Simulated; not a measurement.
Gas-phase electronic energies from the program, PBE0-D4/def2-TZVP geometries. CCSD(T)/CBS is the MP2 limit (def2-TZVPP, def2-QZVPP) plus CCSD(T) − MP2 in def2-TZVPP, frozen cores. Functionals use def2-TZVPP. B3LYP here is the variant with VWN-RPA as its local correlation; programs differ in this. Elements past krypton have def2 core potentials. For Sn outer-core shells are correlated without core-valence functions, which leaves a few kJ/mol of doubt a bond. Each species was taken in one conformer, which may not be the lowest.

`BN([SiH3])[SiH2]F` + `C[CH2][SnH2][F]` → `F[SiH2][CH2][SnH2][F]` + `BN(C)[SiH3]`  (redistribution)

| level | ΔE (kcal/mol) | difference from CCSD(T)/CBS |
| --- | --- | --- |
| PBE-D4 | 13.9 | -2.2 |
| r2SCAN-D4 | 15.3 | -0.8 |
| PBE0-D4 | 14.8 | -1.3 |
| B3LYP-D4 | 15.8 | -0.3 |
| ωB97M-V | 15.5 | -0.6 |
| r2SCAN | 15.2 | -0.9 |
| PBE0 | 14.7 | -1.4 |
| B3LYP | 15.5 | -0.6 |
| HF/def2-TZVPP | 18.3 | 2.2 |
| SCS-MP2/def2-TZVPP | 16.7 | 0.6 |
| CCSD/def2-TZVPP | 16.4 | 0.3 |
| CCSD(T)/def2-TZVPP | 15.9 | -0.2 |
| HF/def2-QZVPP | 18.4 | 2.3 |
| MP2/def2-QZVPP | 16.7 | 0.6 |
| MP2/CBS(def2) | 16.7 | 0.6 |
| CCSD/CBS(def2) | 16.5 | 0.4 |
| CCSD(T)/CBS | 16.1 | 0 |

Largest T1 diagnostic among the species: 0.013.

From PBE to PBE0 (25 % exact exchange), in def2-TZVPP and without D4, ΔE moves by +1.0 kcal/mol. In def2-TZVPP, CCSD(T) changes the Hartree–Fock value by −2.3 kcal/mol (the triples alone add −0.4 kcal/mol) and MP2 changes it by −1.7 kcal/mol.

CCSD(T)/CBS has its own doubt, a few kJ/mol and more with outer-core shells, so smaller differences from it don't rank the levels.

Wall times of runs on species here (11 to 12 atoms): PBE-D4/def2-TZVPP single point (4 runs), 2.4 to 4.5 s each on 2 to 4 threads; CCSD(T)/def2-TZVPP single point (4 runs), 4.4 s to 11 min each on 2 to 4 threads, plus one NVIDIA H100 GPU for one of the runs. They ran on various AMD EPYC, Arm Neoverse and Intel Xeon processors (where recorded). Some hosts and some GPUs were shared with other jobs. The program was a development build.
